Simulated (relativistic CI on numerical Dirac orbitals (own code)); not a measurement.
**Forbidden transitions in At³⁹⁺**

These numbers are calculated, not measured: Dirac-Coulomb-Breit CI, separate exchange-only KLI orbitals for each configuration, QED by a radiative potential, unscaled Slater integrals (own radial code, finite nucleus).

Configurations in the expansion (outside the closed core [Ar] 3d10): 4s2 4p6 4d10, 4s2 4p6 4d9 4f, 4s2 4p5 4d10 4f, 4s 4p6 4d10 4f, 4s2 4p6 4d9 5s, 4s2 4p6 4d9 5p, 4s2 4p6 4d9 5d, 4s2 4p5 4d10 5s, 4s2 4p6 4d9 5f, 4s2 4p5 4d10 5p, 4s2 4p6 4d9 5g, 4s2 4p6 4d9 6s, 4s2 4p5 4d10 5d, 4s 4p6 4d10 5s, 4s2 4p6 4d9 6p, 4s2 4p6 4d9 6d, 4s2 4p5 4d10 5f, 4p6 4d10 4f2, 4p6 4d9 4f3, 4p5 4d10 4f3, 4p6 4d9 4f2 5s, 4p6 4d9 4f2 5p, 4p6 4d9 4f2 5d. Double excitations out of closed p, d and f shells are left out; levels of such configurations are missing from the list, as are those of other unlisted configurations, and high levels can miss mixing partners. These lack a partner that the ground configuration has and come out too high: 4s2 4p5 4d10 5s, 4s2 4p6 4d9 5f, 4s2 4p5 4d10 5p, 4s2 4p6 4d9 5g, 4s2 4p6 4d9 6s.

```csv
λ vac (Å),Lower,Upper,Type,A (s⁻¹),E lower (Ry),E upper (Ry)
7.3507,4s2 4p6 4d9 4f 3H°_6 [8],4p6 4d9 4f3 3L°_8 [287],E2,2.39e+04,19.117,143.087
7.3574,4s2 4p6 4d9 4f 3H°_6 [8],4p6 4d9 4f3 3K°_8 [280],E2,9.27e+05,19.117,142.974
7.3676,4s2 4p6 4d9 4f 3H°_6 [8],4p6 4d9 4f3 3K°_8 [268],E2,2.37e+03,19.117,142.802
7.3829,4s2 4p6 4d9 4f 3H°_6 [8],4p6 4d9 4f3 3K°_8 [246],E2,7.70e+05,19.117,142.547
7.3961,4s2 4p6 4d9 4f 3H°_6 [8],4p6 4d9 4f3 5K°_8 [237],E2,4.79e+05,19.117,142.327
7.4218,4s2 4p6 4d9 4f 3H°_6 [8],4p6 4d9 4f3 5L°_8 [215],E2,1.49e+05,19.117,141.900
19.838,4s2 4p6 4d10 1S_0 [1],4s2 4p6 4d9 5s 3D_2 [33],E2,7.54e+08,0.000,45.935
21.020,4s2 4p6 4d10 1S_0 [1],4s2 4p6 4d9 5s 1D_2 [31],E2,8.83e+08,0.000,43.352
42.014,4s2 4p6 4d10 1S_0 [1],4s2 4p6 4d9 4f 3D°_2 [16],M2,2.58e+04,0.000,21.690
42.842,4s2 4p6 4d10 1S_0 [1],4s2 4p6 4d9 4f 1D°_2 [15],M2,1.39e+04,0.000,21.270
47.426,4s2 4p6 4d10 1S_0 [1],4s2 4p6 4d9 4f 1D°_2 [9],M2,1.23e+05,0.000,19.215
48.904,4s2 4p6 4d10 1S_0 [1],4s2 4p6 4d9 4f 3D°_2 [5],M2,1.11e+04,0.000,18.634
254.65,4s2 4p6 4d9 4f 3D°_2 [5],4s2 4p6 4d9 4f 3F°_3 [19],M1,1.23e+04,18.634,22.212
275.05,4s2 4p6 4d9 4f 3F°_3 [6],4s2 4p6 4d9 4f 3F°_3 [19],M1,2.50e+04,18.899,22.212
280.68,4s2 4p6 4d9 4f 3G°_4 [7],4s2 4p6 4d9 4f 3F°_3 [19],M1,1.68e+04,18.966,22.212
292.24,4s2 4p6 4d9 4f 3D°_2 [5],4s2 4p6 4d9 4f 3G°_3 [17],M1,1.47e+04,18.634,21.752
297.80,4s2 4p6 4d9 4f 3P°_1 [3],4s2 4p6 4d9 4f 1D°_2 [15],M1,5.49e+04,18.210,21.270
304.00,4s2 4p6 4d9 4f 1D°_2 [9],4s2 4p6 4d9 4f 3F°_3 [19],M1,6.80e+04,19.215,22.212
319.43,4s2 4p6 4d9 4f 3F°_3 [6],4s2 4p6 4d9 4f 3G°_3 [17],M1,9.40e+04,18.899,21.752
322.95,4s2 4p6 4d9 4f 3H°_6 [8],4s2 4p6 4d9 4f 1H°_5 [18],M1,3.22e+05,19.117,21.939
327.04,4s2 4p6 4d9 4f 3G°_4 [7],4s2 4p6 4d9 4f 3G°_3 [17],M1,2.37e+05,18.966,21.752
335.24,4s2 4p6 4d9 4f 3F°_4 [10],4s2 4p6 4d9 4f 3G°_4 [20],M1,1.27e+05,19.568,22.286
344.66,4s2 4p6 4d9 4f 3F°_4 [10],4s2 4p6 4d9 4f 3F°_3 [19],M1,1.40e+05,19.568,22.212
345.62,4s2 4p6 4d9 4f 3D°_2 [5],4s2 4p6 4d9 4f 1D°_2 [15],M1,1.39e+05,18.634,21.270
356.46,4s2 4p6 4d9 4f 3G°_5 [11],4s2 4p6 4d9 4f 3G°_4 [20],M1,2.07e+05,19.730,22.286
359.14,4s2 4p6 4d9 4f 1D°_2 [9],4s2 4p6 4d9 4f 3G°_3 [17],M1,7.90e+03,19.215,21.752
362.67,4s2 4p6 4d9 4f 3H°_5 [4],4s2 4p6 4d9 4f 3H°_4 [14],M1,2.72e+05,18.594,21.107
367.42,4s2 4p6 4d9 4f 3D°_3 [12],4s2 4p6 4d9 4f 3G°_4 [20],M1,2.96e+04,19.806,22.286
368.15,4s2 4p6 4d9 4f 1D°_2 [9],4s2 4p6 4d9 4f 3D°_2 [16],M1,1.48e+05,19.215,21.690
378.76,4s2 4p6 4d9 4f 3D°_3 [12],4s2 4p6 4d9 4f 3F°_3 [19],M1,1.18e+05,19.806,22.212
384.30,4s2 4p6 4d9 4f 3F°_3 [6],4s2 4p6 4d9 4f 1D°_2 [15],M1,1.45e+05,18.899,21.270
384.38,4s2 4p6 4d9 4f 3F°_4 [10],4s2 4p6 4d9 4f 1H°_5 [18],M1,1.07e+04,19.568,21.939
412.55,4s2 4p6 4d9 4f 3G°_5 [11],4s2 4p6 4d9 4f 1H°_5 [18],M1,5.61e+04,19.730,21.939
417.29,4s2 4p6 4d9 4f 3F°_4 [10],4s2 4p6 4d9 4f 3G°_3 [17],M1,8.74e+03,19.568,21.752
425.58,4s2 4p6 4d9 4f 3G°_4 [7],4s2 4p6 4d9 4f 3H°_4 [14],M1,4.60e+04,18.966,21.107
468.35,4s2 4p6 4d9 4f 3D°_3 [12],4s2 4p6 4d9 4f 3G°_3 [17],M1,1.72e+04,19.806,21.752
483.78,4s2 4p6 4d9 4f 3D°_3 [12],4s2 4p6 4d9 4f 3D°_2 [16],M1,5.09e+04,19.806,21.690
585.97,4s2 4p6 4d9 4f 3D°_1 [13],4s2 4p6 4d9 4f 3D°_2 [16],M1,7.39e+04,20.135,21.690
777.19,4s2 4p6 4d9 4f 3D°_2 [5],4s2 4p6 4d9 4f 3D°_3 [12],M1,8.28e+03,18.634,19.806
802.27,4s2 4p6 4d9 4f 3H°_5 [4],4s2 4p6 4d9 4f 3G°_5 [11],M1,2.12e+03,18.594,19.730
1004.6,4s2 4p6 4d9 4f 3F°_3 [6],4s2 4p6 4d9 4f 3D°_3 [12],M1,5.98e+03,18.899,19.806
1095.2,4s2 4p6 4d9 4f 3H°_4 [14],4s2 4p6 4d9 4f 1H°_5 [18],M1,8.33e+03,21.107,21.939
1192.1,4s2 4p6 4d9 4f 3G°_4 [7],4s2 4p6 4d9 4f 3G°_5 [11],M1,5.82e+03,18.966,19.730
1362.0,4s2 4p6 4d9 4f 3F°_3 [6],4s2 4p6 4d9 4f 3F°_4 [10],M1,3.24e+03,18.899,19.568
1742.3,4s2 4p6 4d9 4f 3H°_5 [4],4s2 4p6 4d9 4f 3H°_6 [8],M1,2.41e+03,18.594,19.117
```

Terms are leading LS components. Brackets give the number of a level in order of energy, since labels repeat. The list gives strong lines, with weight on those to low levels, among the lowest 295 of 2658 levels, so that lines to higher ones, which can be the strongest, are missing. Levels whose partners in the same complex of configurations lie outside the list can be far off, and so can their lines. Rates are taken at the computed energies, electric ones in the length gauge.

At this charge energies of transitions that change n are usually good to better than 1 %, and those within a shell (Δn = 0) to a few per cent.

LS names give the leading component of a level, which can be under half, so a name can repeat, a term be missing and a line seem to break the LS rules.

Time and hardware: the calculation behind this took 3.9 s on one thread of Intel Xeon Platinum 8488C (Sapphire Rapids). The host was shared with other jobs.
